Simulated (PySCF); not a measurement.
Al2(mu-F)2(OH)4 (Al2F2H4O4), SMILES [OH][Al]([OH])[F].[OH][Al]([OH])[F] (of the two monomers; the molecule is their bridged dimer), neutral, multiplicity 1.

Geometry: B3LYP-D3(BJ)/def2-SVP. The isomer is the one that the SMILES or the coordinates give; other isomers of the formula were not compared. Other conformers were not sampled.

Method: PySCF 2.14.0 with TDA-M06-2X/def2-SVPD.

Vertical excitations. The molecule is in vacuum. State labels are in the subgroup C2h.

```json
[
 {"state": "S1", "symmetry": "Bg", "energy (eV)": "7.71", "λ (nm)": "161", "f": "0.000", "main pairs": "HOMO→LUMO 65 %, HOMO−1→LUMO+1 19 %"},
 {"state": "S2", "symmetry": "Au", "energy (eV)": "7.73", "λ (nm)": "160", "f": "0.000", "main pairs": "HOMO−1→LUMO 62 %, HOMO→LUMO+1 22 %"},
 {"state": "S3", "symmetry": "Bg", "energy (eV)": "8.10", "λ (nm)": "153", "f": "0.000", "main pairs": "HOMO−2→LUMO 61 %, HOMO−3→LUMO+1 14 %, HOMO−1→LUMO+2 10 %"},
 {"state": "S4", "symmetry": "Au", "energy (eV)": "8.25", "λ (nm)": "150", "f": "0.245", "main pairs": "HOMO−3→LUMO 51 %, HOMO−2→LUMO+1 20 %, HOMO→LUMO+2 12 %"},
 {"state": "S5", "symmetry": "Bu", "energy (eV)": "8.40", "λ (nm)": "148", "f": "0.095", "main pairs": "HOMO−4→LUMO 65 %, HOMO−5→LUMO+1 12 %"},
 {"state": "S6", "symmetry": "Ag", "energy (eV)": "8.43", "λ (nm)": "147", "f": "0.000", "main pairs": "HOMO−5→LUMO 57 %, HOMO−4→LUMO+1 17 %"},
 {"state": "T1", "symmetry": "Bg", "energy (eV)": "7.40", "λ (nm)": "167", "f": "0", "main pairs": "HOMO→LUMO 57 %, HOMO−1→LUMO+1 20 %"},
 {"state": "T2", "symmetry": "Au", "energy (eV)": "7.42", "λ (nm)": "167", "f": "0", "main pairs": "HOMO−1→LUMO 55 %, HOMO→LUMO+1 21 %"}
]
```
Triplets are in the Tamm–Dancoff approximation.
